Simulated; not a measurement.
Values are calculated unless marked as measured or tabulated.
All-electron atom: N in [He] 2s2 2p3 (the NIST ground configuration). Level of theory: non-relativistic Kohn-Sham, TPSS, spin-polarised, spherical densities, point nucleus; open shells are filled with parallel spins first; meta-GGA in the generalised Kohn-Sham scheme (a radial shooting solver on a logarithmic mesh with Libxc functionals).

Normalised radial functions P(r) = r R(r), r in bohr:

| r | 2s up |
|---|---|
| 0.009951 | 0.0758 |
| 0.01104 | 0.0834 |
| 0.01235 | 0.0925 |
| 0.01381 | 0.1024 |
| 0.01533 | 0.1124 |
| 0.01715 | 0.1241 |
| 0.01918 | 0.1368 |
| 0.02128 | 0.1495 |
| 0.0238 | 0.1642 |
| 0.02641 | 0.1788 |
| 0.02954 | 0.1955 |
| 0.03304 | 0.2132 |
| 0.03666 | 0.2304 |
| 0.04101 | 0.2496 |
| 0.04587 | 0.2693 |
| 0.05089 | 0.2879 |
| 0.05692 | 0.3078 |
| 0.06316 | 0.3257 |
| 0.07065 | 0.3441 |
| 0.07902 | 0.3606 |
| 0.08768 | 0.3737 |
| 0.09807 | 0.3845 |
| 0.1088 | 0.3906 |
| 0.1217 | 0.3917 |
| 0.1361 | 0.3860 |
| 0.1511 | 0.3734 |
| 0.169 | 0.3509 |
| 0.189 | 0.3178 |
| 0.2097 | 0.2766 |
| 0.2346 | 0.2202 |
| 0.2603 | 0.1564 |
| 0.2911 | 0.0755 |
| 0.3256 | -0.0174 |
| 0.3613 | -0.1131 |
| 0.4041 | -0.2240 |
| 0.452 | -0.3403 |
| 0.5016 | -0.4499 |
| 0.561 | -0.5650 |
| 0.6225 | -0.6645 |
| 0.6963 | -0.7580 |
| 0.7788 | -0.8318 |
| 0.8641 | -0.8784 |
| 0.9665 | -0.9018 |
| 1.072 | -0.8980 |
| 1.2 | -0.8677 |
| 1.342 | -0.8129 |
| 1.489 | -0.7437 |
| 1.665 | -0.6543 |
| 1.863 | -0.5554 |
| 2.067 | -0.4607 |
| 2.312 | -0.3615 |
| 2.565 | -0.2771 |
| 2.869 | -0.1989 |
| 3.209 | -0.1360 |
| 3.561 | -0.0912 |
| 3.983 | -0.0562 |
| 4.455 | -0.0324 |
| 4.943 | -0.0183 |
| 5.529 | -0.0091 |
| 6.135 | -0.0044 |
| 6.862 | -0.0018 |

2s up: eigenvalue -20.520 eV, 1 radial node at r = 0.319 bohr, <r> = 1.30 bohr, 90 % of the charge inside 2.07 bohr.

Empty levels of this run are not shown, since the potential may be unsettled where no density lies.

Time and hardware: the run behind this took 0.17 s of wall time on one thread (processor not recorded).
